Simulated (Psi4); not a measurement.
Psi4 was given this input:
```
memory 2 GB

molecule {
0 1
  F     0.01888970    1.09187156   -0.24723650
  O    -0.02243225   -0.00276003    0.56897714
  F     0.00105008   -1.08941820   -0.25852096
}

set basis 6-31g**

energy('mp2.5')
print_variables()
```

Question: What does this run give for the total energy, number of basis functions, MP2 correlation energy, nuclear repulsion energy?

Answer: 
```json
{
 "total_energy": "-273.993681 Ha",
 "number_of_basis_functions": "45",
 "MP2 correlation energy": "-0.5432 Eh",
 "nuclear_repulsion_energy": "75.4314 Eh"
}
```
